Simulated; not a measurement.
`[F][Ge]([F])([F])[SiH3]` + `[BH2][AlH][OH]` → `[BH2][AlH][O][SiH3]` + `[F][GeH]([F])[F]` at 500 K and 1 bar (cleavage of the Si–Ge bond).

Gas-phase electronic energies from the program, PBE0-D4/def2-TZVP geometries. CCSD(T)/CBS is the MP2 limit (def2-TZVPP, def2-QZVPP) plus CCSD(T) − MP2 in def2-TZVPP, frozen cores. For Ge outer-core shells are correlated without core-valence functions, which leaves a few kJ/mol of doubt a bond. Scalar relativity is left out up to krypton. Each species was taken in one conformer, which may not be the lowest.

```
                  species  CCSD(T)/CBS energy (Eh)  H − E (kJ/mol)  S (J/(mol·K))
`[F][Ge]([F])([F])[SiH3]`              -2666.49147           132.9          425.9
         `[BH2][AlH][OH]`               -344.39123           140.5          347.8
    `[BH2][AlH][O][SiH3]`               -634.71196           196.7          454.2
       `[F][GeH]([F])[F]`              -2376.20168            71.3          335.7
```

H − E and S are ideal-gas, rigid-rotor, harmonic terms from PBE0-D4/def2-TZVP, for one conformer and one mirror image of each species. 1 Eh = 2625.50 kJ/mol, R = 8.31446 J/(mol·K).

Task: By hand: ΔE, ΔH, ΔS and ΔG.

Result: ΔE = (-634.71196) + (-2376.20168) − (-2666.49147) − (-344.39123) = -0.03094 Eh = -81.2 kJ/mol. Δ(H − E) = 196.7 + 71.3 − 132.9 − 140.5 = -5.4, so ΔH = -86.6 kJ/mol. ΔS = 454.2 + 335.7 − 425.9 − 347.8 = 16.2 J/(mol·K). ΔG = -86.6 − 500 × (16.2)/1000 = -94.7 kJ/mol.

Task: By hand: the equilibrium constant, and the temperature at which ΔG would vanish if ΔH and ΔS stayed fixed.

Result: log₁₀ K = −ΔG/(RT ln 10) = 9.9. ΔH and −TΔS have one sign here, so there is no such temperature.

ΔH outweighs TΔS. A doubt of 5 kJ/mol in ΔE shifts log₁₀ K by 0.5 here. Other conformers and mirror images would add mixing entropy, several J/(mol·K) or more a flexible species. Modes under 60 cm⁻¹, often nearly free rotors, make the harmonic entropy too high. These are equilibria of isolated gas molecules and say nothing of rates. Largest T1 diagnostic: 0.013 (customary marks: 0.02 for closed shells, 0.045 for open ones).

Wall-clock times of runs on species here (5 to 10 atoms): PBE0-D4/def2-TZVPP single point (4 runs), 1.6 to 3.2 s each on 2 to 4 threads; MP2/def2-QZVPP single point (4 runs), 9 to 21 s each on 2 to 4 threads; PBE0-D4/def2-TZVP relaxation (4 runs), 9 to 22 s each on 2 to 4 threads; CCSD(T)/def2-TZVPP single point (4 runs), 2.3 s to 2.9 min each on 2 to 4 threads, plus one NVIDIA H100 GPU for one of the runs; PBE0-D4/def2-TZVP vibrational analysis (4 runs), 39 s to 2.2 min each on 2 to 4 threads. They ran on various AMD EPYC and Arm Neoverse processors (where recorded). Some hosts and some GPUs were shared with other jobs. The program was a development build.
